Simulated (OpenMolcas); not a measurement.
## Pa4+ in a ligand field

Pa4+ with 6 ligands (fluoride) in trigonal prismatic coordination (D3h) at 2.21 Å, a polar angle of 52.0° against the regular 49.1°. A charge of +0.333 e stands 2.8 Å behind each ligand. Ligand basis ANO-RCC-VDZP.
```
Pa    0.0000    0.0000    0.0000
F     1.7426    0.0000    1.3592
F    -0.8713    1.5091    1.3592
F    -0.8713   -1.5091    1.3592
F     1.7426    0.0000   -1.3592
F    -0.8713    1.5091   -1.3592
F    -0.8713   -1.5091   -1.3592
```

| Quantity | Value |
| --- | --- |
| Program | OpenMolcas |
| Method | SS-CASPT2, IPEA 0.25 Eh, imaginary shift 0.1 Eh (closed shells correlated: 6s 6p and the ligand valence shells) |
| Basis | ANO-RCC-VDZP [8s7p5d3f1g] |
| Scalar Hamiltonian | DKH2, point nucleus |
| Active space | 1 electron in 7 orbitals (5f) |
| State averaging | 2S+1 = 2 odd, 7 roots |
| Spin-orbit coupling | state interaction with AMFI integrals over the reference wave functions |

The lowest spin-free states (labels of D3, the rotations of D3h), above the lowest:

```json
{"State": "2A1", "Degeneracy": "1", "E (cm-1)": "0", "Free-ion L (%)": "F (100)"}
{"State": "2A2", "Degeneracy": "1", "E (cm-1)": "1580", "Free-ion L (%)": "F (100)"}
{"State": "2E", "Degeneracy": "2", "E (cm-1)": "3320", "Free-ion L (%)": "F (100)"}
{"State": "2A2", "Degeneracy": "1", "E (cm-1)": "3340", "Free-ion L (%)": "F (100)"}
{"State": "2E", "Degeneracy": "2", "E (cm-1)": "4320", "Free-ion L (%)": "F (100)"}
```

The lowest levels with spin-orbit coupling:

| E (cm-1) | Degeneracy | Label | 2S+1 | J | |mJ| (%) | g |
| --- | --- | --- | --- | --- | --- | --- |
| 0 | 2 | E1/2 | 2 | 2.58 | 5/2 (98) | 0.37 0.37 3.64 |
| 2270 | 2 | E1/2 | 2 | 2.54 | 1/2 (100) | 0.79 2.45 2.45 |
| 2980 | 2 | E3/2 | 2 | 2.50 | 3/2 (100) | 0.00 0.00 2.45 |
| 5710 | 2 | E1/2 | 2 | 3.52 | 7/2 (98) | 0.04 0.04 7.48 |
| 8140 | 2 | E1/2 | 2 | 3.55 | 1/2 (100) | 1.12 4.45 4.45 |
| 8580 | 2 | E3/2 | 2 | 3.50 | 3/2 (100) | 0.00 0.00 3.09 |
| 8850 | 2 | E1/2 | 2 | 3.44 | 5/2 (100) | 0.32 0.32 5.47 |

Electric-dipole absorption from the lowest level at this geometry, strongest bands:

| E (cm-1) | λ (nm) | Label | f |
| --- | --- | --- | --- |
| 2270 | 4410 | E1/2 | 2.97e-05 |
| 2980 | 3350 | E3/2 | 3.55e-05 |
| 8140 | 1230 | E1/2 | 2.33e-05 |
| 8580 | 1170 | E3/2 | 2.53e-06 |

Powder χT (cm3 K/mol): 0.423 at 2 K, 0.424 at 10 K, 0.43 at 50 K, 0.437 at 100 K, 0.452 at 200 K, 0.467 at 300 K. The effective moment at 300 K is 2.828 √(χT) = 1.93 μB.

Hund's rules give f1 the level 2F5/2 with g = 0.857, so an isolated free-ion multiplet has χT = g² J(J+1) / 8 = 0.804 cm3 K/mol. The computed 0.467 at 300 K differs by -42 %, through the field's splitting, the mixing of terms and any other multiplet in reach.

Stevens parameters of the J = 5/2 multiplet, which is 2984 cm-1 wide (cm-1, z along the main axis): B20 = -1.436e+02, B40 = -5.253e+00.

Over all roots computed the reference weight is 0.71; a low but even weight reflects the number of correlated electrons. Splittings of an f shell from a small cluster at a set distance can be off by tens of per cent, mostly too small. No measured value stands beside these numbers; the geometry is a model, was not optimised and need not be the one that this ion takes.

The CASPT2 steps took 2.1 min on 1 thread of Arm Neoverse V1, on a shared host; the integral step is not counted.
